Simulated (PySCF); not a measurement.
Si(F)2(NHMe)(OH) (CH5F2NOSi), SMILES F[Si](NC)(F)O. Atoms are numbered in the order given.

```xyz
11

C     -2.3764    -0.0330    -0.0168
N     -1.1270     0.7048     0.0574
Si     0.4168     0.0080     0.0099
O      0.5464    -1.1349    -1.1581
F      1.4577     1.2263    -0.1668
F      0.8797    -0.7610     1.3469
H     -2.8477    -0.1963     0.9699
H     -2.1875    -1.0234    -0.4588
H     -3.1100     0.4784    -0.6635
H     -1.2145     1.6579     0.3980
H      0.2633    -0.8729    -2.0414
```

The structure is a stationary point at r2SCAN-D4/def2-SVP. This is a generated structure with no PubChem entry under its InChIKey; it may be hypothetical. The values are those of a single conformer.

Calculation: PySCF with PBE0/def2-TZVP.

Atomic charges (e):

```
atom  meta-Löwdin         IAO
----  -----------  ----------
C1          -0.23       -0.30
N2          -0.61       -0.72
Si3          1.63  (withheld)
O4          -0.75  (withheld)
F5          -0.50       -0.54
F6          -0.50       -0.54
H7           0.11  (withheld)
H8           0.12  (withheld)
H9           0.11  (withheld)
H10          0.25  (withheld)
H11          0.36        0.38
```

Question: What belongs in the gaps? (An estimate is asked for; the answer gives what the named calculation found.)

Answer: 
- Si3, IAO: 1.80
- O4, IAO: -0.80
- H7, IAO: 0.14
- H8, IAO: 0.15
- H9, IAO: 0.14
- H10, IAO: 0.28

Question: Give the Mayer and Wiberg (Löwdin basis) orders of the bonds. (Estimate from the structure and the level; the computed values follow.)

Answer: 
```
bond    Mayer  Wiberg
------  -----  ------
C1–N2    0.96    1.41
N2–Si3   1.22    1.44
Si3–O4   1.23    1.68
Si3–F5   1.11    1.68
Si3–F6   1.12    1.69
C1–H7    0.97    0.93
C1–H8    0.97    0.91
C1–H9    0.97    0.93
N2–H10   0.90    0.88
O4–H11   0.87    1.01
```
